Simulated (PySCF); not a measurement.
## H$_{3}$GeO, SMILES `[OH][GeH2]` (charge 0, multiplicity 2)

These are r2SCAN-D4/def2-TZVP run with PySCF 2.14.0 values and carry that method's errors.

- highest occupied spin orbital = -5.31 eV
- dipole moment = 1.38 D
- total energy = -2153.9897 Ha
- cost = roughly 4 core-minutes

```xyz
5

O      1.1052    -0.4820     0.1642
Ge    -0.5365    -0.0880    -0.4286
H      1.7092     0.2633     0.0731
H     -0.9437     1.3101     0.1174
H     -1.4083    -1.2101     0.1732
```
Charge 0, spin multiplicity 2.
